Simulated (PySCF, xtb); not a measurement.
B(F)2(Cl)(NH3) (BClF2H3N), SMILES FB(F)Cl.N (of its parts, which are bonded in the computed structure), neutral, multiplicity 1.

Coordinates come from a PBE-D3(BJ)/def2-SVP optimisation.

The numbers are results of PySCF with C-PCM-M06-2X/def2-SVP, not measurements.

The values are the electrostatic part of the solvation free energy, E(continuum) − E(gas) at the gas-phase geometry, in a cavity of scaled van der Waals radii (PySCF's table); cavitation and dispersion terms are not included. In vacuum the orbital gap is 10.47 eV. The dipole moment in vacuum is 6.57 D.

Computed values in water (ε = 78.36), dichloromethane (ε = 8.93), N,N-dimethylformamide (ε = 37.22):
| solvent | ε | ΔG(elec) (kcal/mol) | dipole (D) | gap (eV) |
|---|---|---|---|---|
| water | 78.36 | -17.4 | 7.66 | 12.36 |
| dichloromethane | 8.93 | -15.4 | 7.53 | 12.16 |
| N,N-dimethylformamide | 37.22 | -17.1 | 7.64 | 12.33 |

For comparison, GFN2-xTB/ALPB(water) (xtb, at the GFN2-xTB geometry, all terms of that model) gives -18.5 kcal/mol.
